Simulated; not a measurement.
Effect of the nuclear size on the nobelium ion No3+, [Rn] 5f13. Calculated with a radial shooting solver on a logarithmic mesh with Libxc functionals: Dirac Kohn-Sham, BLYP, spin-unpolarised, spherical densities, finite nucleus; open shells fill j = l - 1/2 first; Fermi nuclear charge, rms radius 5.9 fm. The rms radius is varied about that value; shifts are against it.

rms radius (fm)	total energy shift (eV)	density at nucleus (e/bohr^3)	1s1/2 shift (meV)	2s1/2 shift (meV)	5p1/2 shift (meV)	6s1/2 shift (meV)	6p1/2 shift (meV)	5f7/2 shift (meV)	7s1/2 (empty) shift (meV)
4.8607	-320	1.669e+07	-119000	-22500	-46.2	-85.8	-7.34	6.32	-13.2
5.4624	-137	1.533e+07	-51000	-9620	-19.8	-36.6	-3.14	2.70	-5.62
5.8989	0	1.45e+07	0.000	0.000	0.000	0.000	0.000	0.000	0.000
6.0818	58.1	1.418e+07	21700	4090	8.43	15.6	1.34	-1.15	2.39
6.9194	330	1.29e+07	123000	23200	48.1	88.3	7.65	-6.53	13.6

Slopes of the eigenvalues against <r^2> in GHz/fm^2, as finite differences over the two radii next to the reference (eigenvalue slopes, not the field-shift constants of lines): 1s1/2 2460000, 2s1/2 464000, 5p1/2 953, 6s1/2 1760, 6p1/2 152, 5f7/2 -130, 7s1/2 (empty) 271.

Cost: 5 timed runs behind this took 0.21 s of wall time each, on one thread (processor not recorded).
